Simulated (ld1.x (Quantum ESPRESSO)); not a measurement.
Logarithmic derivatives: neptunium (Np), TM

neptunium (Np), norm-conserving Troullier–Martins (Kleinman–Bylander form), made with ld1.x (Quantum ESPRESSO) 7.5 (PBEsol, fully relativistic). Core [Xe] 4f14 5d10, reference 5f4 6s2 6p6 6d1 7s1.75 7p0.25. Waves: 6s (bound): rc 2.60 bohr; 6d (bound): rc 3.20 bohr; 5f (bound): rc 1.65 bohr; 6p (bound): rc 1.70 bohr. Local part: the p channel. Core correction: none.

Open shells are filled in proportion to 2j + 1 (rel_dist='average').

Occupied shells without a wave of their own: 7p, 7s. They enter only through the test configuration that unscreens the potential.

The phase is arctan(r·u′/u) with u = r·R(r), unwrapped; energies in Ry, scanned from -6 to 5 Ry. A pole is an energy at which the radial function vanishes at the test radius. The pseudo phase is shifted by a multiple of π to meet the all-electron one at the reference energy, and phase errors are pseudo minus all-electron; the curves can meet again beyond the range given. Levels narrower than the energy grid can be missing from the lists of poles.

```json
{"channel": "s", "radius (bohr)": "3.49", "reference energy (Ry)": "-3.68", "poles, all-electron": "-3.67, 1.15", "poles, pseudo": "-3.67, 0.69, 4.53", "unbroken range about the reference energy with phases within 0.05 rad": "below -0.9", "phase error 1 Ry above the reference energy (rad)": "-0.001"}
{"channel": "p1/2", "radius (bohr)": "3.49", "reference energy (Ry)": "-2.33", "poles, all-electron": "-2.29, 1.99", "poles, pseudo": "-1.74, 2.35", "unbroken range about the reference energy with phases within 0.05 rad": "not even at the reference energy", "phase error 1 Ry above the reference energy (rad)": "-3.075"}
{"channel": "p3/2", "radius (bohr)": "3.49", "reference energy (Ry)": "-1.62", "poles, all-electron": "-1.52, 2.66", "poles, pseudo": "-1.74, 2.35", "unbroken range about the reference energy with phases within 0.05 rad": "not even at the reference energy", "phase error 1 Ry above the reference energy (rad)": "-0.044"}
{"channel": "d3/2", "radius (bohr)": "3.49", "reference energy (Ry)": "-0.21", "poles, all-electron": "0.30, 4.46", "poles, pseudo": "0.29, 4.17", "unbroken range about the reference energy with phases within 0.05 rad": "below 1.6", "phase error 1 Ry above the reference energy (rad)": "-0.004"}
{"channel": "d5/2", "radius (bohr)": "3.49", "reference energy (Ry)": "-0.17", "poles, all-electron": "0.41, 4.64", "poles, pseudo": "0.40, 4.26", "unbroken range about the reference energy with phases within 0.05 rad": "below 1.7", "phase error 1 Ry above the reference energy (rad)": "-0.004"}
{"channel": "f5/2", "radius (bohr)": "3.49", "reference energy (Ry)": "-0.37", "poles, all-electron": "-0.33, 2.74", "poles, pseudo": "-0.33, 2.85", "unbroken range about the reference energy with phases within 0.05 rad": "below 1.0", "phase error 1 Ry above the reference energy (rad)": "+0.008"}
{"channel": "f7/2", "radius (bohr)": "3.49", "reference energy (Ry)": "-0.30", "poles, all-electron": "-0.25, 2.79", "poles, pseudo": "-0.25, 2.89", "unbroken range about the reference energy with phases within 0.05 rad": "below 1.1", "phase error 1 Ry above the reference energy (rad)": "+0.009"}
```

An occupied level of the Bessel-basis test differs from the generator's by 1.12 Ry, so cutoffs and ghosts were not judged. The potential misses its own reference levels by up to 6.9 eV, so it is not fit for use.

Phases in the s channel:

```csv
E (Ry),all-electron,pseudo
-6.00,1.445,1.445
-5.74,1.441,1.441
-5.48,1.438,1.438
-5.22,1.434,1.434
-4.96,1.429,1.429
-4.70,1.424,1.424
-4.44,1.418,1.418
-4.18,1.410,1.409
-3.92,1.395,1.395
-3.66,-1.631,-1.631
-3.40,-1.734,-1.734
-3.14,-1.749,-1.749
-2.88,-1.762,-1.762
-2.62,-1.776,-1.776
-2.36,-1.792,-1.794
-2.10,-1.813,-1.815
-1.84,-1.839,-1.842
-1.58,-1.875,-1.881
-1.32,-1.928,-1.939
-1.06,-2.014,-2.039
-0.80,-2.174,-2.250
-0.54,-2.556,-2.847
-0.28,-3.454,-3.916
-0.02,-4.163,-4.388
0.24,-4.437,-4.568
0.50,-4.565,-4.664
0.76,-4.640,-4.728
1.02,-4.692,-4.781
1.28,-4.732,-4.832
1.54,-4.766,-4.892
1.80,-4.799,-4.977
2.06,-4.833,-5.131
2.32,-4.872,-5.539
2.58,-4.921,-6.681
2.84,-4.992,-7.369
3.10,-5.110,-7.587
3.36,-5.351,-7.687
3.62,-5.973,-7.746
3.88,-6.918,-7.786
4.14,-7.362,-7.817
4.40,-7.543,-7.843
4.66,-7.637,-7.865
4.92,-7.694,-7.887
```

Run time: the run behind this took 8.3 s of wall time on one thread (processor not recorded).
